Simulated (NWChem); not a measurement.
|  | SMILES | formula | geometry optimised at |
|---|---|---|---|
| A | [SiH3][Mg][CH3] | CH6MgSi | B3LYP/6-31G* (spherical d) |
| B | CO[SiH3] | CH6OSi | B3LYP/6-31G* (spherical d) |
| C | [OH][Ge][OH] | GeH2O2, singlet | PBE0/def2-SVP |
| D | [SiH3][Se]C | CH6SeSi | B3LYP/6-31G* (spherical d) |

Q: Rank by vertical ionisation energy (ΔSCF), lowest first, as NWChem gives it at B3LYP/def2-SVP. Flexible species stand in one conformer each, which need not be the lowest.

A: A (8.43 eV), D (8.73 eV), C (9.62 eV), B (10.36 eV)
